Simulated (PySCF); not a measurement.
C2H3ClF2Si, SMILES F/C=C\[Si@H](F)Cl. Atoms are numbered in the order given.

```xyz
9

F     -2.4384    -1.0769    -0.8767
C     -2.3375     0.0586    -0.1693
C     -1.1630     0.5290     0.2830
Si     0.4716    -0.2925    -0.0240
F      0.8941    -1.2112     1.2615
Cl     1.9011     1.1955    -0.2009
H     -3.3241     0.5323    -0.0189
H     -1.2012     1.4689     0.8568
H      0.5057    -1.1630    -1.2326
```
Charge 0, spin multiplicity 1.

The structure is a stationary point at PBE-D3(BJ)/def2-SVP. The structure was generated by enumeration; whether it is a known compound was not checked. The values are those of a single conformer.

Two levels are set side by side: PBE/pcSseg-1 (PySCF) and KT2/pcSseg-1 (PySCF). GIAO shifts against CFCl3 (¹⁹F), HCl (³⁵Cl), TMS (²⁹Si), TMS (¹H), TMS (¹³C) at the same level; non-relativistic, no solvent, atoms listed together averaged. Without spin–orbit terms, shifts of atoms bonded to Cl or Br come out too high at both levels. Differences are taken from unrounded values.

| quantity | KT2 |
|---|---|
| δ(¹⁹F) of F1 (ppm) | -102.5 |
| δ(¹³C) of C2 (ppm) | 167.4 |
| δ(¹³C) of C3 (ppm) | 103.8 |
| δ(²⁹Si) of Si4 (ppm) | 3.3 |
| δ(¹⁹F) of F5 (ppm) | -169.5 |
| δ(³⁵Cl) of Cl6 (ppm) | 82.4 |
| δ(¹H) of H7 (ppm) | 7.57 |
| δ(¹H) of H8 (ppm) | 5.21 |
| δ(¹H) of H9 (ppm) | 6.47 |

Task: What does PBE give, and how far is it from KT2? (The exact figures need the calculation; the answer reports its results.)

Result: 
```tsv
quantity	PBE	PBE minus KT2
δ(¹⁹F) of F1 (ppm)	-87.1	15.4
δ(¹³C) of C2 (ppm)	175.9	8.5
δ(¹³C) of C3 (ppm)	110.9	7.1
δ(²⁹Si) of Si4 (ppm)	3.5	0.1
δ(¹⁹F) of F5 (ppm)	-164.2	5.3
δ(³⁵Cl) of Cl6 (ppm)	84.4	2.0
δ(¹H) of H7 (ppm)	7.61	0.04
δ(¹H) of H8 (ppm)	5.38	0.17
δ(¹H) of H9 (ppm)	6.50	0.03
```

Rough cost on one machine, each run with all the roots and properties that it gave: KT2 against PBE within a factor of 2.
